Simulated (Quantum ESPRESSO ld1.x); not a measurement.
Values are calculated unless marked as measured or tabulated.
Ra66+, configuration [Ne] 3s1 3p6 3d4 4d1 (not the ground configuration). Level of theory: scalar-relativistic Kohn-Sham, LDA (Slater exchange, VWN5 correlation), spin-polarised, spherical densities, point nucleus; open shells are filled with parallel spins first (ld1.x of Quantum ESPRESSO 7.5).

Radial electron density D(r) = 4 pi r^2 rho(r):

```
   r/bohr * D(r) (the largest magnitude, 158, reaches the edge; | marks zero)
   0.0013 |        *
  0.00164 |          *
 0.002068 |              *
 0.002608 |                   *
 0.003315 |                        *
  0.00418 |                              *
 0.005272 |                                   *
 0.006702 |                                       *
 0.008452 |                                          *
  0.01066 |                                          *
  0.01355 |                                        *
  0.01709 |                                     *
  0.02155 |                                      *
  0.02718 |                                          *
  0.03455 |                                                  *
  0.04357 |                                                      *
  0.05495 |                                                 *
  0.06985 |                                     *
   0.0881 |                              *
   0.1111 |                               *
   0.1412 |                              *
   0.1781 |                     *
   0.2246 |         *
   0.2833 |   *
   0.3601 |*
   0.4541 *
   0.5727 *
   0.7281 *
```

D(r) has 3 maxima, at r = 0.00945, 0.0436, 0.125 bohr, and minima at 0.0190, 0.0954 bohr, inside which lie 1.88, 11.26 electrons.

Cost: the run behind this took 1 s of wall time on one thread of Intel Xeon at 2.6 GHz. The host was shared with other jobs, which can slow a run.
